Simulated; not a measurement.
Species: Md+. Configuration: [Rn] 5f13 7s1 (the NIST ground configuration). Method: Dirac Kohn-Sham, LDA (Slater exchange, Perdew-Wang correlation), spin-unpolarised, spherical densities, point nucleus; open shells are shared between the two j in proportion to 2j + 1; speed of light set to 411.108 atomic units (3 times the physical value, a model run); computed with a radial shooting solver on a logarithmic mesh with Libxc functionals. Some entries of the table are withheld. Estimate them.

| orbital | occ. | eigenvalue (hartree) | r(max) (bohr) |
|---|---|---|---|
| 1s1/2 | 2 | -4550.921 | 0.009640 |
| 2s1/2 | 2 | -811.1536 | 0.05249 |
| 2p1/2 | 2 | (1) | 0.04025 |
| 2p3/2 | 4 | (2) | 0.04120 |
| 3s1/2 | 2 | -210.6838 | 0.1417 |
| 3p1/2 | 2 | -198.7941 | 0.1323 |
| 3p3/2 | 4 | -194.8225 | 0.1341 |
| 3d3/2 | 4 | -172.9006 | 0.1039 |
| 3d5/2 | 6 | -171.8122 | 0.1044 |
| 4s1/2 | 2 | -55.68922 | 0.3061 |
| 4p1/2 | 2 | (3) | 0.3019 |
| 4p3/2 | 4 | (4) | 0.3053 |
| 4d3/2 | 4 | -38.48950 | 0.2915 |
| 4d5/2 | 6 | -38.21734 | 0.2926 |
| 4f5/2 | 6 | -23.65076 | 0.2433 |
| 4f7/2 | 8 | -23.56648 | 0.2438 |
| 5s1/2 | 2 | -12.27602 | 0.6140 |
| 5p1/2 | 2 | -9.94664 | 0.6278 |
| 5p3/2 | 4 | -9.66857 | 0.6348 |
| 5d3/2 | 4 | -5.59267 | 0.6688 |
| 5d5/2 | 6 | -5.53286 | 0.6713 |
| 6s1/2 | 2 | -1.74916 | 1.324 |
| 6p1/2 | 2 | -1.11980 | 1.453 |
| 6p3/2 | 4 | -1.08175 | 1.475 |
| 5f5/2 | 5.57143 | -0.74363 | 0.7768 |
| 5f7/2 | 7.42857 | -0.73342 | 0.7786 |
| 7s1/2 | 1 | -0.30422 | 3.550 |

Answer. 
(1) 2p1/2 eigenvalue (hartree): -787.2464
(2) 2p3/2 eigenvalue (hartree): -770.0666
(3) 4p1/2 eigenvalue (hartree): -50.02565
(4) 4p3/2 eigenvalue (hartree): -48.95252

Run time: the run behind this took 0.25 s on one thread (processor not recorded).
